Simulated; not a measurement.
`B/C=C/B` and `B/C=C(/B)N` differ in one atom or group.

PBE0-D4/def2-TZVP geometries, multiplicity 1. Each molecule was computed in one conformer, which needn't be the lowest.

```json
{"property": "size of the dipole moment (PBE/def2-TZVPP) / D", "`B/C=C/B`": "0.14"}
{"property": "size of the dipole moment (ωB97M-V/def2-TZVPP) / D", "`B/C=C/B`": "0.12"}
{"property": "LUMO energy (ωB97M-V/def2-TZVPP) / eV", "`B/C=C/B`": "-1.09"}
{"property": "HOMO energy (ωB97M-V/def2-TZVPP) / eV", "`B/C=C/B`": "-10.75"}
{"property": "LUMO energy (PBE0/def2-TZVPP) / eV", "`B/C=C/B`": "-3.10"}
{"property": "HOMO–LUMO gap (PBE/def2-TZVPP) / eV", "`B/C=C/B`": "3.44"}
```

Give the same properties after the change, and the shifts. (Best estimate.)

The program gave:
```csv
property,`B/C=C(/B)N`,shift
size of the dipole moment (PBE/def2-TZVPP) / D,2.86,2.72
size of the dipole moment (ωB97M-V/def2-TZVPP) / D,2.82,2.70
LUMO energy (ωB97M-V/def2-TZVPP) / eV,-0.69,0.40
HOMO energy (ωB97M-V/def2-TZVPP) / eV,-8.81,1.94
LUMO energy (PBE0/def2-TZVPP) / eV,-2.61,0.49
HOMO–LUMO gap (PBE/def2-TZVPP) / eV,2.31,-1.13
```

With PBE0 the HOMO rises by 1.82 eV and the LUMO rises by 0.49 eV, so the gap narrows by about 1.33 eV. PBE moves the HOMO by 1.69 eV and ωB97M-V by 1.94 eV. Dipoles are sizes alone; their direction can turn.

Wall times of runs on species here (10 to 12 atoms): PBE0-D4/def2-TZVPP single point (2 runs), 2.5 to 2.6 s each on 2 to 4 threads; B97M-V/def2-TZVPP single point, 9.5 s on 2 threads; PBE0-D4/def2-TZVP relaxation (2 runs), 52 to 61 s each on 2 to 4 threads; PBE0-D4/def2-TZVP vibrational analysis, 2 min on 2 threads. The processor was Arm Neoverse V1. The hosts were shared with other jobs. The program was a development build.
